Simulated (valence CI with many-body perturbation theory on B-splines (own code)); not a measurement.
Cf82+: electric-dipole lines

Level of theory: relativistic CI+MBPT: six valence electrons over a frozen Dirac-Fock core [Ne], a basis of 9 s, 9 p, 8 d, 6 f, 3 g, 1 h functions for each j, with the one-electron correlation potential Σ1 (screened to all orders), the two-electron term Σ2, the three-electron term Σ3, Breit, model QED; selected single and double excitations, second order for the rest, scaled by the run's own slope (own B-spline code, finite nucleus).

No measured spectrum was set against this ion. As an estimate, large intervals hold to a few tenths of a per cent, small ones and those within an open d or f shell to about a per cent. Among the levels kept, up to 1400 cm⁻¹ of a level comes from second order outside the variational space, and about a tenth of that is noise between levels of different J, which matters for small intervals.

Lines 51 to 100 of 187 in falling wavelength, among levels below 155.51 Ry, chosen from the strongest by gf and those to the six lowest levels. Wavelengths and rates use the calculated energies. Electric multipoles are in the length gauge with retardation, E1 and E2 with the static RPA response of the core. Weak lines are less certain than strong ones. Lines between different terms over intervals too small for the method are left out, as are lines whose strength nearly cancels. The highest levels of a list are the least certain.

Levels are named by their leading jj configuration (3d3/2^4 stands for four electrons in 3d with j = 3/2), which in mixed levels can hold well under half, so a name can repeat and another be missing. Letters in brackets count levels of one name in rising energy.

```tsv
λ vac (Å)	Upper	Lower	A (s⁻¹)	S (a.u.) with core polarisation	S without
38.27	(3s 3p1/2^2 3p3/2^2 3d3/2) J=1 [b]	(3s^2 3p1/2 3p3/2^2 3d3/2) J=0	3.14e+10	2.61e-03	2.64e-03
38.26	(3s^2 3p1/2 3p3/2^2 3d3/2) J=2 [a]	(3s^2 3p1/2 3p3/2^3) J=1	6.50e+09	8.98e-04	9.09e-04
38.12	(3s^2 3p1/2^2 3d3/2 3d5/2) J=3	(3s^2 3p1/2^2 3p3/2 3d5/2) J=3	7.81e+09	1.50e-03	1.51e-03
38.09	(3s 3p1/2^2 3p3/2^2 3d3/2) J=3 [b]	(3s^2 3p1/2 3p3/2^2 3d3/2) J=4	1.19e+11	2.26e-02	2.29e-02
38.00	(3s 3p1/2^2 3p3/2^2 3d3/2) J=1 [b]	(3s^2 3p1/2 3p3/2^2 3d3/2) J=2 [a]	3.91e+10	3.17e-03	3.21e-03
37.99	(3s^2 3p1/2 3p3/2^2 3d3/2) J=0	(3s^2 3p1/2 3p3/2^3) J=1	3.51e+10	9.50e-04	9.60e-04
37.34	(3s 3p1/2^2 3p3/2^2 3d3/2) J=3 [a]	(3s 3p1/2^2 3p3/2^3) J=2	2.45e+10	4.40e-03	4.45e-03
37.33	(3s 3p1/2^2 3p3/2^2 3d3/2) J=0	(3s^2 3p1/2 3p3/2^2 3d3/2) J=1 [b]	1.89e+11	4.86e-03	4.92e-03
37.33	(3s^2 3p1/2^2 3d3/2 3d5/2) J=1	(3s^2 3p1/2^2 3p3/2 3d5/2) J=1	6.61e+09	5.09e-04	5.14e-04
37.32	(3s^2 3p1/2 3p3/2 3d3/2^2) J=1	(3s^2 3p1/2 3p3/2^2 3d3/2) J=1 [b]	2.24e+10	1.72e-03	1.74e-03
37.29	(3s^2 3p1/2 3p3/2 3d3/2^2) J=2	(3s^2 3p1/2 3p3/2^2 3d3/2) J=2 [a]	5.30e+09	6.79e-04	6.86e-04
36.54	(3s^2 3p1/2^2 3p3/2 3d3/2) J=2	(3s^2 3p1/2^2 3p3/2^2) J=2	1.98e+10	2.38e-03	2.40e-03
36.53	(3s 3p1/2^2 3p3/2^2 3d3/2) J=1 [b]	(3s^2 3p1/2 3p3/2^2 3d3/2) J=1 [a]	1.80e+10	1.30e-03	1.32e-03
36.44	(3s^2 3p1/2 3p3/2 3d3/2^2) J=1	(3s^2 3p1/2 3p3/2^2 3d3/2) J=0	7.10e+09	5.09e-04	5.14e-04
36.39	(3s^2 3p1/2^2 3d3/2 3d5/2) J=2	(3s^2 3p1/2^2 3p3/2 3d5/2) J=3	1.43e+10	1.70e-03	1.72e-03
36.36	(3s^2 3p1/2^2 3d3/2^2) J=2	(3s^2 3p1/2^2 3p3/2 3d3/2) J=1	1.95e+10	2.31e-03	2.33e-03
36.31	(3s^2 3p1/2^2 3d3/2^2) J=2	(3s^2 3p1/2^2 3p3/2 3d3/2) J=3	1.67e+10	1.97e-03	1.99e-03
36.12	(3s 3p1/2^2 3p3/2^2 3d3/2) J=2 [b]	(3s^2 3p1/2 3p3/2^2 3d3/2) J=3 [a]	1.82e+10	2.11e-03	2.14e-03
36.12	(3s 3p1/2^2 3p3/2^2 3d3/2) J=2 [b]	(3s^2 3p1/2 3p3/2^2 3d3/2) J=1 [b]	9.37e+09	1.09e-03	1.10e-03
35.83	(3s^2 3p1/2^2 3d3/2 3d5/2) J=4	(3s^2 3p1/2^2 3p3/2 3d5/2) J=3	8.53e+09	1.74e-03	1.76e-03
35.50	(3s^2 3p1/2 3p3/2 3d3/2^2) J=3	(3s^2 3p1/2 3p3/2^2 3d3/2) J=4	3.81e+09	5.89e-04	5.99e-04
35.46	(3s^2 3p1/2^2 3d3/2 3d5/2) J=3	(3s^2 3p1/2^2 3p3/2 3d5/2) J=2	1.46e+10	2.25e-03	2.27e-03
35.32	(3s^2 3p1/2 3p3/2 3d3/2^2) J=4	(3s^2 3p1/2 3p3/2^2 3d3/2) J=4	9.95e+09	1.95e-03	1.97e-03
35.21	(3s^2 3p1/2^2 3p3/2 3d3/2) J=3	(3s^2 3p1/2^2 3p3/2^2) J=2	7.52e+09	1.13e-03	1.15e-03
35.17	(3s^2 3p1/2^2 3p3/2 3d3/2) J=1	(3s^2 3p1/2^2 3p3/2^2) J=2	3.14e+10	2.02e-03	2.04e-03
35.13	(3s^2 3p1/2 3p3/2^2 3d3/2) J=2 [b]	(3s^2 3p1/2 3p3/2^3) J=2	1.07e+10	1.15e-03	1.16e-03
35.00	(3s^2 3p1/2^2 3d3/2^2) J=2	(3s^2 3p1/2^2 3p3/2 3d3/2) J=2	2.32e+10	2.45e-03	2.47e-03
34.46	(3s^2 3p1/2 3p3/2 3d3/2^2) J=4	(3s^2 3p1/2 3p3/2^2 3d3/2) J=3 [a]	8.07e+09	1.47e-03	1.48e-03
34.18	(3s^2 3p1/2^2 3d3/2 3d5/2) J=3	(3s^2 3p1/2^2 3p3/2 3d5/2) J=4	1.09e+10	1.51e-03	1.52e-03
34.08	(3s^2 3p1/2 3p3/2 3d3/2^2) J=2	(3s 3p1/2^2 3p3/2^3) J=2	2.69e+09	2.63e-04	2.65e-04
33.67	(3s^2 3p1/2 3p3/2 3d3/2^2) J=3	(3s^2 3p1/2 3p3/2^2 3d3/2) J=2 [a]	8.96e+09	1.18e-03	1.19e-03
33.18	(3s^2 3p1/2 3p3/2^2 3d3/2) J=3 [b]	(3s^2 3p1/2 3p3/2^3) J=2	3.75e+09	4.73e-04	4.78e-04
33.16	(3s^2 3p1/2^2 3d3/2 3d5/2) J=1	(3s^2 3p1/2^2 3p3/2 3d5/2) J=2	2.55e+10	1.38e-03	1.39e-03
32.99	(3s 3p1/2^2 3p3/2^2 3d3/2) J=3 [b]	(3s 3p1/2^2 3p3/2^3) J=2	2.95e+09	3.65e-04	3.70e-04
32.76	(3s^2 3p1/2^2 3d3/2^2) J=0	(3s^2 3p1/2^2 3p3/2 3d3/2) J=1	8.24e+10	1.43e-03	1.44e-03
32.32	(3s^2 3p1/2^2 3d3/2 3d5/2) J=4	(3s^2 3p1/2^2 3p3/2 3d5/2) J=4	3.50e+10	5.26e-03	5.31e-03
32.21	(3s 3p1/2^2 3p3/2^2 3d3/2) J=2 [b]	(3s 3p1/2^2 3p3/2^3) J=2	6.03e+09	4.98e-04	5.03e-04
31.89	(3s^2 3p1/2 3p3/2^2 3d3/2) J=2 [c]	(3s^2 3p1/2 3p3/2^3) J=2	5.37e+09	4.30e-04	4.36e-04
30.15	(3s^2 3p1/2 3p3/2^2 3d3/2) J=1 [c]	(3s^2 3p1/2 3p3/2^3) J=1	1.81e+10	7.33e-04	7.41e-04
29.59	(3s^2 3p1/2 3p3/2^2 3d3/2) J=1 [d]	(3s^2 3p1/2 3p3/2^3) J=2	8.41e+09	3.23e-04	3.28e-04
19.70	(3s^2 3p1/2 3p3/2^2 3d5/2) J=1 [a]	(3s^2 3p1/2 3p3/2^3) J=2	3.62e+11	4.09e-03	4.13e-03
19.35	(3s^2 3p1/2^2 3d5/2^2) J=2	(3s^2 3p1/2^2 3p3/2 3d5/2) J=1	7.04e+11	1.26e-02	1.27e-02
19.32	(3s^2 3p1/2 3p3/2^2 3d5/2) J=1 [a]	(3s^2 3p1/2 3p3/2^3) J=1	2.20e+11	2.35e-03	2.37e-03
19.27	(3s^2 3p1/2^2 3d5/2^2) J=4	(3s^2 3p1/2^2 3p3/2 3d5/2) J=3	1.89e+12	6.02e-02	6.07e-02
19.24	(3s^2 3p1/2 3p3/2^2 3d5/2) J=0	(3s^2 3p1/2 3p3/2^3) J=1	5.66e+11	1.99e-03	2.01e-03
19.13	(3s^2 3p1/2^2 3d3/2 3d5/2) J=3	(3s^2 3p1/2^2 3p3/2 3d3/2) J=3	2.27e+11	5.48e-03	5.53e-03
19.06	(3s^2 3p1/2^2 3p3/2 3d5/2) J=2	(3s^2 3p1/2^2 3p3/2^2) J=2	8.58e+11	1.47e-02	1.48e-02
18.98	(3s^2 3p1/2 3p3/2^2 3d5/2) J=2 [a]	(3s^2 3p1/2 3p3/2^3) J=2	2.01e+10	3.39e-04	3.42e-04
18.84	(3s^2 3p1/2^2 3d5/2^2) J=2	(3s^2 3p1/2^2 3p3/2 3d5/2) J=3	3.67e+11	6.05e-03	6.10e-03
18.76	(3s^2 3p1/2^2 3d3/2 3d5/2) J=3	(3s^2 3p1/2^2 3p3/2 3d3/2) J=2	1.08e+12	2.45e-02	2.47e-02
```

Timing: the calculation behind this took 7.5 min on one thread of Intel Xeon at 2.3 GHz. The host was shared with other jobs, which can slow a run.
